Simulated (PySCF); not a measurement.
C₂H₁₀Al₂, singlet, at a GFN2-xTB geometry (such geometries of metal compounds can be far from the true shape). Base run: BLYP/6-31G (PySCF).

Geometry (Å):
```xyz
14

Al     1.2874    -0.0164     0.2283
Al    -1.2908     0.0153     0.2078
C      0.0230     1.6569    -0.3291
H      0.8954     2.2970    -0.1051
H     -0.8369     2.3183    -0.1188
H      0.0304     1.5463    -1.4328
H      1.6975    -0.0256     1.7231
H      2.4088    -0.0272    -0.8486
C     -0.0177    -1.6551    -0.3384
H     -0.8935    -2.2964    -0.1317
H      0.8388    -2.3177    -0.1180
H     -0.0075    -1.5385    -1.4414
H     -1.7247     0.0164     1.6960
H     -2.3950     0.0318    -0.8867
```
All else is at PySCF's defaults.
Base energy -566.89625 Eh.

Variants of this job, named by their change:

```json
[
 {"change": "base", "ΔE vs base (µEh)": "0.0", "SCF cycles": "8", "outcome": "converged"},
 {"change": "conv_tol = 1e-6", "ΔE vs base (µEh)": "0.0", "SCF cycles": "7", "outcome": "converged"},
 {"change": "level_shift = 0.5 (with mf.max_cycle = 100)", "ΔE vs base (µEh)": "0.0", "SCF cycles": "19", "outcome": "converged"},
 {"change": "DIIS = EDIIS", "ΔE vs base (µEh)": "-", "SCF cycles": "50", "outcome": "not converged"},
 {"change": "init_guess = sap", "ΔE vs base (µEh)": "0.0", "SCF cycles": "12", "outcome": "converged"},
 {"change": "diis_space = 4", "ΔE vs base (µEh)": "0.0", "SCF cycles": "9", "outcome": "converged"},
 {"change": "init_guess = huckel", "ΔE vs base (µEh)": "0.0", "SCF cycles": "10", "outcome": "converged"},
 {"change": "conv_tol_grad = 1e-7", "ΔE vs base (µEh)": "0.0", "SCF cycles": "12", "outcome": "converged"},
 {"change": "conv_tol = 1e-4", "ΔE vs base (µEh)": "2.5", "SCF cycles": "5", "outcome": "converged"},
 {"change": "diis = off (with mf.max_cycle = 100)", "ΔE vs base (µEh)": "-", "SCF cycles": "100", "outcome": "not converged"},
 {"change": "conv_tol = 1e-11", "ΔE vs base (µEh)": "0.0", "SCF cycles": "10", "outcome": "converged"},
 {"change": "level_shift = 0.1 (with mf.max_cycle = 100)", "ΔE vs base (µEh)": "0.0", "SCF cycles": "8", "outcome": "converged"},
 {"change": "solver = newton", "ΔE vs base (µEh)": "0.0", "SCF cycles": "-", "outcome": "converged"}
]
```
